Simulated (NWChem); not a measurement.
# C$_{2}$H$_{6}$BNO; SMILES of its parts OB.CC#N

```xyz
11

B      0.5713     1.6262     0.0258
H      1.1576     1.7450    -1.0519
H      1.3186     1.6943     0.9966
O     -0.6563     2.3123     0.1954
H     -1.0344     2.5480    -0.6538
C     -0.2963    -2.5383     0.0518
C      0.0129    -1.1241     0.0348
N      0.2560     0.0003     0.0213
H     -0.0528    -2.9907    -0.9203
H     -1.3678    -2.6790     0.2546
H      0.2844    -3.0407     0.8388
```
Atoms are numbered in this order, from 1.

All runs use the structure optimised with PBE0/def2-SVP.

 Unshifted, non-relativistic core excitations; the lowest 4 roots alone, so stronger bands may lie above.

Task: List the first N K-edge excitations from PBE0/6-311G** (spherical d), restricted-window TDA (NWChem).

Result: 
```tsv
state	energy (eV)	dipole oscillator strength	leading excitation (squared amplitude)
S1	389.4	0.0439	1s of atom 8 or its equivalents → LUMO (0.96)
S2	389.5	0.0460	1s of atom 8 or its equivalents → LUMO+1 (0.97)
S3	392.4	0.0018	1s of atom 8 or its equivalents → LUMO+2 (0.98)
S4	394.3	0.0010	1s of atom 8 or its equivalents → LUMO+3 (0.79)
```
